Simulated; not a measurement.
The program was given this input:
Input:
```yaml
crystal:
  periodic: [false, false, false]
  atoms:
    - {symbol: C, position_ang: [0.00000000, 0.00000000, 0.00000000]}
basis:
  gaussian:
    orbitals: cc-pVDZ
hamiltonian:
  xc: pbe0
total_charge: 1
magnetization: {spin_polarized: true, initial_magnetization: 1}
correlation: {method: mp2}
```

Question: What does this run give for the number of basis functions, SCF-reference <S^2>, total energy?

Answer: 
The number of basis functions is 14, the SCF-reference <S^2> comes out as 0.752 and the total energy is -37.3310 Eh.
